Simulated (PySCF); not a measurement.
Telling isomers of C$_{3}$H$_{5}$BO$_{2}$ apart by NMR

PySCF 2.14.0 with density-fitted response routines calculation with coordinates at the PBE0-D3(BJ)/def2-SVP level, σ from GIAO-PBE0/pcSseg-1 and J couplings at B3LYP/pcJ-1 (spin–dipole term left out of most H,H and C,H couplings); one averaged value for each set of equivalent atoms, one conformer, non-relativistic Hamiltonian, gas phase.

Chemical shifts δ = σref − σ; ¹H and ¹³C vs TMS, all at this level. Multiplet labels drop J under 1 Hz and among equivalent protons, and merge close values. Unscaled 3J(H,H) run several per cent high. Carbons bonded to boron are broad in practice. Shifts are as computed. Against solution values, carbons near 30 ppm lie about +2 ppm off and those near 130 ppm about +5 ppm. Of 1211 compounds with measured shifts, 218 miss one by over three times the rms of a fit or turn the order of signals round; such compounds aren't used in these exercises. OH and NH positions are gas-phase values without hydrogen bonding to other molecules.

(1) Tabulate the signals of `C#CB(O)OC`, `OB(O)C1C=C1` and their relative energies.

(2) What is the quickest way to tell C#CB(O)OC from OB(O)C1C=C1?

Results:

(1) 
| SMILES | carbon types | δC | δH | E rel. (kcal/mol) |
| --- | --- | --- | --- | --- |
| C#CB(O)OC | 1×C 1×CH 1×CH3 | 98.5, 84.7, 55.2 | 3.87 (s, 3H), 3.79 (br s, 1H), 2.35 (s, 1H) | 0.0 |
| OB(O)C1C=C1 | 3×CH | 117.8, 3.7 | 7.18 (d, 2H), 3.75 (br s, 2H), 0.80 (t, 1H) | 8.2 |

Energies are electronic energies at PBE0/pcSseg-1 on these geometries, without zero-point or thermal terms, each for the one conformer computed, which needn't be the lowest.

(2) Count the carbon signals: 3 against 2. The first has an alkyne carbon (C) at 84.7 ppm, the second a three-membered-ring carbon (CH) at 3.7 ppm. Their most deshielded carbons lie at 98.5 and 117.8 ppm. In the proton spectra the most deshielded non-exchanging signals are 3.87 (s, 3H) and 7.18 (d, J = 1.8 Hz, 2H).

Wall time of the runs with 11 atoms in the input: PBE0/pcSseg-1 NMR shielding (2 runs), 8.9 to 9.8 s each; B3LYP/pcJ-1 indirect spin-spin coupling (2 runs), 20 to 21 s each. They ran on one thread (processor not recorded). Each time covers all that its run computed.
